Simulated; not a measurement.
Reaction (redistribution): `C[SiH](O)CF` + `[OH][GeH2][O][SiH3]` → `C[SiH](O)[O][GeH2][OH]` + `FC[SiH3]`

Gas-phase electronic energies from the program, PBE0-D4/def2-TZVP geometries. CCSD(T)/CBS adds triple-zeta CCSD(T) − MP2 to the extrapolated MP2 energy (def2 sets, frozen cores). For Ge outer-core shells are correlated without core-valence functions, which leaves a few kJ/mol of doubt a bond. Scalar relativity is left out up to krypton. Each species was taken in one conformer, which may not be the lowest.

| species | CCSD(T)/CBS(def2) energy (Eh) |
| --- | --- |
| `C[SiH](O)CF` | -544.41681 |
| `[OH][GeH2][O][SiH3]` | -2519.22859 |
| `C[SiH](O)[O][GeH2][OH]` | -2633.75003 |
| `FC[SiH3]` | -429.90570 |

**Question.** Work out ΔE.

**Answer.** ΔE = (-2633.75003) + (-429.90570) − (-544.41681) − (-2519.22859) = -0.01033 Eh = -27.1 kJ/mol.

Largest T1 diagnostic among the species: 0.012.

The D4 term adds −5.0 kJ/mol with B3LYP and −2.7 kJ/mol with PBE0; it sums over pairs of atoms, weighted by their polarisabilities, and B3LYP, whose exchange is more repulsive, gets the larger term. In def2-TZVPP, CCSD(T) changes the Hartree–Fock value by −10.1 kJ/mol (the triples alone add −1.8 kJ/mol) and MP2 changes it by −8.7 kJ/mol.

B3LYP here is the variant with VWN-RPA as its local correlation; programs differ in this.

Wall times of runs on species here (8 to 14 atoms): PBE0-D4/def2-TZVPP single point (4 runs), 1.7 to 3.4 s each on 2 to 4 threads, plus one NVIDIA H100 GPU for one of the runs; PBE0-D4/def2-TZVP vibrational analysis (2 runs), 55 s to 2.9 min each on 2 to 4 threads. They ran on various AMD EPYC, Arm Neoverse and Intel Xeon processors. The hosts and some GPUs were shared with other jobs. The program was a development build.
